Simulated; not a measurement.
`[AlH2][O][SiH2][AlH2]` + `O/C=N/[SiH3]` → `[AlH2][O]/C=N\[SiH3]` + `O[SiH2][AlH2]`  (ligand exchange at the Al–O bond)

Program: an electronic-structure code. Geometries: PBE0-D4/def2-TZVP. ΔE: electronic, gas phase. CBS: MP2 limit from def2 TZ/QZ plus the TZ coupled-cluster correction, frozen cores. Double bonds are as drawn, so ΔE can hold a change between cis and trans. Functionals use def2-TZVPP. B3LYP here is the variant with VWN-RPA as its local correlation; programs differ in this. Each species was taken in one conformer, which may not be the lowest.

```json
{"level": "PBE-D4", "ΔE (kJ/mol)": "42.5", "difference from CCSD(T)/CBS": "0.0"}
{"level": "r2SCAN-D4", "ΔE (kJ/mol)": "45.4", "difference from CCSD(T)/CBS": "2.9"}
{"level": "PBE0-D4", "ΔE (kJ/mol)": "44.5", "difference from CCSD(T)/CBS": "2.0"}
{"level": "B3LYP-D4", "ΔE (kJ/mol)": "43.3", "difference from CCSD(T)/CBS": "0.8"}
{"level": "ωB97X-V", "ΔE (kJ/mol)": "43.9", "difference from CCSD(T)/CBS": "1.4"}
{"level": "ωB97M-V", "ΔE (kJ/mol)": "43.7", "difference from CCSD(T)/CBS": "1.2"}
{"level": "B2PLYP", "ΔE (kJ/mol)": "44.5", "difference from CCSD(T)/CBS": "2.0"}
{"level": "PBE", "ΔE (kJ/mol)": "43.5", "difference from CCSD(T)/CBS": "1.0"}
{"level": "PBE0", "ΔE (kJ/mol)": "45.3", "difference from CCSD(T)/CBS": "2.8"}
{"level": "B3LYP", "ΔE (kJ/mol)": "44.9", "difference from CCSD(T)/CBS": "2.4"}
{"level": "HF/def2-TZVPP", "ΔE (kJ/mol)": "49.5", "difference from CCSD(T)/CBS": "7.0"}
{"level": "MP2/def2-TZVPP", "ΔE (kJ/mol)": "43.3", "difference from CCSD(T)/CBS": "0.8"}
{"level": "HF/def2-QZVPP", "ΔE (kJ/mol)": "50.1", "difference from CCSD(T)/CBS": "7.6"}
{"level": "MP2/def2-QZVPP", "ΔE (kJ/mol)": "43.4", "difference from CCSD(T)/CBS": "0.9"}
{"level": "SCS-MP2/def2-QZVPP", "ΔE (kJ/mol)": "43.9", "difference from CCSD(T)/CBS": "1.4"}
{"level": "MP2/CBS(def2)", "ΔE (kJ/mol)": "43.1", "difference from CCSD(T)/CBS": "0.6"}
{"level": "CCSD(T)/CBS", "ΔE (kJ/mol)": "42.5", "difference from CCSD(T)/CBS": "0"}
```

Largest T1 diagnostic among the species: 0.015.

In def2-TZVPP, CCSD(T) changes the Hartree–Fock value by −6.8 kJ/mol (the triples alone add −1.0 kJ/mol) and MP2 changes it by −6.2 kJ/mol.

CCSD(T)/CBS has its own doubt, a few kJ/mol and more with outer-core shells, so smaller differences from it don't rank the levels.

Wall-clock times of runs on species here (8 to 11 atoms): PBE-D4/def2-TZVPP single point (4 runs), 2.9 to 4.9 s each; B3LYP-D4/def2-TZVPP single point (4 runs), 4.8 to 8.5 s each; wB97X-V/def2-TZVPP single point (4 runs), 9 to 14 s each; wB97M-V/def2-TZVPP single point (4 runs), 13 to 20 s each; PBE0-D4/def2-TZVP relaxation (4 runs), 29 to 71 s each; CCSD(T)/def2-TZVPP single point (4 runs), 46 s to 6.9 min each. They ran on 2 to 4 threads of various Arm Neoverse processors. The hosts were shared, and the program was a development build.
